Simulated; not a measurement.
Reactions of `F[B]([SiH3])[AlH][AsH2]`.

Computed with an electronic-structure code on PBE0-D4/def2-TZVP structures; ΔE is electronic, products minus reactants. CCSD(T)/CBS is the MP2 limit (def2-TZVPP, def2-QZVPP) plus CCSD(T) − MP2 in def2-TZVPP, frozen cores. This one scheme is used for every species, atoms too. Open shells (•) are unrestricted, without spin–orbit coupling. Spin–orbit coupling would lower the free atoms: a little for Al, B, F, Si. For As, Ge, Se outer-core shells are correlated without core-valence functions, so the limit isn't a true one: a few kJ/mol of doubt a bond, and 10 to 20 or more in all where bonds break to atoms. Scalar relativity is left out up to krypton. Each species was taken in one conformer, which may not be the lowest.

| reaction | HF/CBS(def2) (eV) | CCSD(T)/CBS(def2) (eV) |
| --- | --- | --- |
| `F[B]([SiH3])[AlH][AsH2]` + `S[S][GeH3]` → `[GeH3][S]S[AsH2]` + `F[B]([AlH2])[SiH3]` | 0.48 | 0.49 |
| `F[B]([SiH3])[AlH][AsH2]` + H₂O → `O[AsH2]` + `F[B]([AlH2])[SiH3]` | 0.86 | 1.15 |
| `F[B]([SiH3])[AlH][AsH2]` + `NB1C[SiH2]1` → `NB1[SiH2]C1[AsH2]` + `F[B]([AlH2])[SiH3]` | 0.85 | 0.80 |
| `F[B]([SiH3])[AlH][AsH2]` + H₂ → `[AsH3]` + `F[B]([AlH2])[SiH3]` | 0.20 | 0.53 |
| `F[B]([SiH3])[AlH][AsH2]` + `BC[SiH3]` → `[SiH3]CB[AsH2]` + `F[B]([AlH2])[SiH3]` | 0.49 | 0.45 |
| `F[B]([SiH3])[AlH][AsH2]` + `C[SeH]` → `C[Se][AsH2]` + `F[B]([AlH2])[SiH3]` | 0.28 | 0.37 |
| `F[B]([SiH3])[AlH][AsH2]` → Al• + As• + B• + F• + 6 H• + Si• | 24.43 | 33.06 |

Largest T1 diagnostic: 0.018, for Al•.

Wall times of runs on species here (2 to 12 atoms): CCSD(T)/def2-QZVPP single point (3 runs), 0.15 s to 2.5 min each on 2 threads; PBE0-D4/def2-TZVP vibrational analysis (13 runs), 0.15 s to 5.1 min each on 2 to 4 threads. They ran on various AMD EPYC, Arm Neoverse and Intel Xeon processors (where recorded). Some hosts were shared, and the program was a development build.
